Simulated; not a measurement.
Reactions of `[CH3][Al]([NH2])[SH]`.

Gas-phase electronic energies from the program, PBE0-D4/def2-TZVP geometries. CBS: MP2 limit from def2 TZ/QZ plus the TZ coupled-cluster correction, frozen cores. Small cases extrapolate CCSD(T) itself. Functionals use def2-TZVPP. For Br, Ga outer-core shells are correlated without core-valence functions, which leaves a few kJ/mol of doubt a bond. Scalar relativity is left out up to krypton. Each species was taken in one conformer, which may not be the lowest.

```tsv
reaction	ωB97X-V (kJ/mol)	CCSD/CBS(def2) (kJ/mol)	PBE0-D4 (kJ/mol)	B2PLYP (kJ/mol)
`[CH3][Al]([NH2])[SH]` + `O=CO` → `[CH3][Al]([OH])[SH]` + `NC=O`	-52	-53	-53	-55
`[CH3][Al]([NH2])[SH]` + H₂S → `[NH2][Al]([SH])[SH]` + CH₄	-112	-114	-115	-114
`[CH3][Al]([NH2])[SH]` + H₂S → `[CH3][Al]([SH])[SH]` + NH₃	-24	-24	-32	-22
`[CH3][Al]([NH2])[SH]` + H₂O → `[CH3][Al]([NH2])[OH]` + H₂S	-22	-20	-12	-26
`[CH3][Al]([NH2])[SH]` + H₂O → `[NH2][Al]([OH])[SH]` + CH₄	-135	-135	-127	-141
`[CH3][Al]([NH2])[SH]` + `[CH3][GaH][C](=N)F` → `[CH3][Al]([NH2])[C](=N)F` + `[CH3][GaH][SH]`	-5	-5	-6	-7
`[CH3][Al]([NH2])[SH]` + `COB(S)Br` → `[CH3][Al]([NH2])[Br]` + `COB(S)S`	-46	-44	-45	-45
`[CH3][Al]([NH2])[SH]` + H–F → `[NH2][Al]([F])[SH]` + CH₄	-189	-188	-179	-195
`[CH3][Al]([NH2])[SH]` + H₂ → `[CH3][AlH][SH]` + NH₃	68	70	66	70
`[CH3][Al]([NH2])[SH]` + HCl → `[CH3][Al]([SH])[Cl]` + NH₃	-79	-79	-82	-78
```

Give the CCSD(T)/CBS values in the same order. (An estimate is asked.)

Computed: -52, -115, -26, -18, -133, -5, -43, -185, 74, -79 kJ/mol.

Largest T1 diagnostic: 0.016, for `O=CO`.

Extrapolated directly: `[CH3][Al]([NH2])[SH]` + H₂S → `[NH2][Al]([SH])[SH]` + CH₄; `[CH3][Al]([NH2])[SH]` + H₂S → `[CH3][Al]([SH])[SH]` + NH₃; `[CH3][Al]([NH2])[SH]` + H₂ → `[CH3][AlH][SH]` + NH₃.

Wall times of runs on species here (2 to 12 atoms): PBE0-D4/def2-TZVPP single point (24 runs), 0.05 to 5.5 s each on 2 to 4 threads; PBE0-D4/def2-TZVP vibrational analysis (22 runs), 0.15 s to 3.5 min each on 2 to 4 threads, plus one NVIDIA H100 GPU for one of the runs. They ran on various AMD EPYC and Arm Neoverse processors (where recorded). Some hosts and some GPUs were shared, and the program was a development build.
